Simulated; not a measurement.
The numbers below are computed, except where a source is named.
Minus the highest occupied eigenvalue as an estimate of the ionisation energy, Th80+ to Th89+. The LB94 potential has the -1/r tail that LDA and GGA lack but no energy functional. Level of theory: scalar-relativistic Kohn-Sham, LB94 model potential, spin-polarised, spherical densities, finite nucleus; open shells are filled with parallel spins first (spin-orbit coupling, left out, can overturn this in heavy ions); Fermi nuclear charge, rms radius 5.7848 fm (a radial shooting solver on a logarithmic mesh with Libxc functionals).

species  configuration     HOMO  -e(HOMO) (eV)  <r> (bohr)  IE, NIST (eV)    kind
Th80+             [Ne]       2p          24952      0.0539          24060  theory
Th81+     [He] 2s2 2p5  2p down          25378      0.0536          24480  theory
Th82+     [He] 2s2 2p4  2p down          25802      0.0533          24940  theory
Th83+     [He] 2s2 2p3    2p up          26327      0.0530          25360  theory
Th84+     [He] 2s2 2p2    2p up          26764      0.0527          29410  theory
Th85+     [He] 2s2 2p1    2p up          27198      0.0525          29970  theory
Th86+         [He] 2s2       2s          30766      0.0571          30680  theory
Th87+         [He] 2s1    2s up          31200      0.0569          31123  theory
Th88+             [He]       1s         123439      0.0140         123091  theory
Th89+              1s1    1s up         125297      0.0140         125250  theory

Reference values: NIST Atomic Spectra Database (exp. = measured, semi-emp. = semi-empirical, theory = theoretical value adopted there). Open shells are spherical and high-spin; term and fine-structure splittings are not resolved. Spin-orbit splitting is averaged out at the scalar-relativistic level.

Timing: 10 timed runs behind this took 0.03 to 0.09 s of wall time each (median 0.08 s), on one thread (processor not recorded).
